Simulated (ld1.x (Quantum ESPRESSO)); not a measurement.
What one change does to a pseudopotential (polonium, TM)

```json
{
  "Element": "polonium",
  "Generator": "ld1.x (Quantum ESPRESSO) 7.5",
  "Type": "norm-conserving Troullier–Martins (Kleinman–Bylander form)",
  "Functional": "PBE",
  "Relativity": "scalar-relativistic",
  "Frozen core": "[Xe] 4f14 5d10",
  "Valence charge": "6",
  "Reference configuration": "6s2 6p4",
  "Partial waves": "6s (bound): rc 1.50 bohr; 6p (bound): rc 2.10 bohr",
  "Local potential": "the p channel",
  "Core correction": "a·sin(br)/r model core, default radius (core density twice the valence density)"
}
```

All-electron outer shells of the reference configuration (PBE, scalar-relativistic, ld1.x):

```tsv
shell	level (eV)	outermost node (bohr)	outermost maximum (bohr)
5p	-106.19	0.47	0.83
5d	-33.23	0.50	0.99
6s	-16.91	0.96	1.79
6p	-5.62	1.11	2.30
```

Change: local potential all-electron potential smoothed inside 1.70 bohr (lloc = -2).

Cutoffs: the cutoffs (Ry, on a coarse ladder) from which the occupation-weighted sum of valence levels, in a spherical-Bessel basis at the reference potential, stays within 10 and 1 mRy of its value at 400 Ry; they do not see the model core or the augmentation charge, which bear on the density cutoff. Errors are all-electron minus pseudo energies relative to the spin-unpolarised reference configuration.

What does the change do?

The potential gets neither clearly harder nor softer (60 Ry and 140 Ry → 55 Ry and 140 Ry); a bound ghost appears in d, which as a rule spoils a file; of the 7 tests that both files solve, the error grows in 0 and shrinks in 7 by more than 15 % and 0.3 meV (median size 50.3 → 33.9 meV); the range in which the s phases agree narrows (upper end 2.0 → -0.3); the range in which the p phases agree narrows (upper end 3.9 → 1.4). In the separable form a ghost depends on how the local part lies against the semilocal potential of the channel, so the choice of the local part can create or remove one.

```csv
quantity,base,changed
"cutoff, loose",60 Ry,55 Ry
"cutoff, tight",140 Ry,140 Ry
loose cutoff by channel (10 mRy a level),"s 40 Ry, p 10 Ry","s 35 Ry, p 10 Ry"
bound ghosts,none,d
"error for 6s2 6p3, meV [ΔE 9.21 eV]",-9.2,-6.1
"error for 6s2 6p2, meV [ΔE 26.20 eV]",-50,-34
"error for 6s2 6p1, meV [ΔE 51.71 eV]",-168,-123
"error for 6s2 6p3.5, meV [ΔE 3.69 eV]",-2.5,-1.9
"error for 6s0 6p6, meV [ΔE 23.23 eV]",-146,-124
"error for 6s1 6p5, meV [ΔE 11.46 eV]",-36,-28
"error for 6s2 6p0, meV [ΔE 86.31 eV]",-426,-343
s: phases at 2.31 bohr within 0.05 rad from the reference energy up to (Ry; the scan ends near 5),2.0,-0.3
p: phases at 2.31 bohr within 0.05 rad from the reference energy up to (Ry; the scan ends near 5),3.9,1.4
```

 A true bound ghost makes a file unfit for plane-wave use even where its test errors are small: the radial tests pick states by their node count and pass the ghost by.

The phases are scanned on a grid, which can step over a narrow ghost, so a range of agreement may be shorter than given.

Of two timed runs behind this, the shorter needed 1.6 s of wall time and the longer 2.1 s, on one thread (processor not recorded).
